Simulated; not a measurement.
Reaction (cleavage of the Si–Sn bond): `O[SiH2][SiH2][SnH3]` + `O=CO` → `O=CO[SiH2][SiH2]O` + `[SnH4]`

Isolated molecules relaxed with PBE0-D4/def2-TZVP; ΔE leaves out vibrations. CCSD(T)/CBS adds triple-zeta CCSD(T) − MP2 to the extrapolated MP2 energy (def2 sets, frozen cores). This one scheme is used for every species. Functionals use def2-TZVPP. def2 core potentials past Kr. For Sn outer-core shells are correlated without core-valence functions, which leaves a few kJ/mol of doubt a bond. One conformer a species, not always the lowest.

Question: Is it downhill or uphill in electronic energy at CCSD(T)/CBS, and by how much? (An estimate is asked.)

Answer: The calculation gave: Downhill: ΔE = -48.7 kJ/mol.

Question: What do these levels give: PBE-D4, r2SCAN-D4, ωB97X-V, B2PLYP, r2SCAN, HF/def2-TZVPP, MP2/def2-TZVPP, CCSD/def2-TZVPP, SCS-MP2/def2-QZVPP, HF/CBS(def2), MP2/CBS(def2), CCSD/CBS(def2)? (Estimate.)

Answer: the program gave: PBE-D4 -36.0, r2SCAN-D4 -51.2, ωB97X-V -57.4, B2PLYP -56.9, r2SCAN -50.8, HF/def2-TZVPP -73.0, MP2/def2-TZVPP -53.5, CCSD/def2-TZVPP -56.7, SCS-MP2/def2-QZVPP -56.3, HF/CBS(def2) -74.4, MP2/CBS(def2) -47.1, CCSD/CBS(def2) -50.2 kJ/mol.

Largest T1 diagnostic among the species: 0.016.

From PBE to PBE0 (25 % exact exchange), in def2-TZVPP and without D4, ΔE moves by −4.5 kJ/mol. In def2-TZVPP, CCSD(T) changes the Hartree–Fock value by +17.8 kJ/mol (the triples alone add +1.6 kJ/mol) and MP2 changes it by +19.4 kJ/mol.

Wall-clock times of runs on species here (5 to 12 atoms): PBE-D4/def2-TZVPP single point (4 runs), 0.71 to 2.2 s each on 2 to 4 threads, plus one NVIDIA H100 GPU for one of the runs; CCSD(T)/def2-QZVPP single point (2 runs), 3.9 s to 8 min each on 2 threads, plus one NVIDIA H100 GPU for one of the runs. They ran on various AMD EPYC and Intel Xeon processors. The hosts and some GPUs were shared, and the program was a development build.
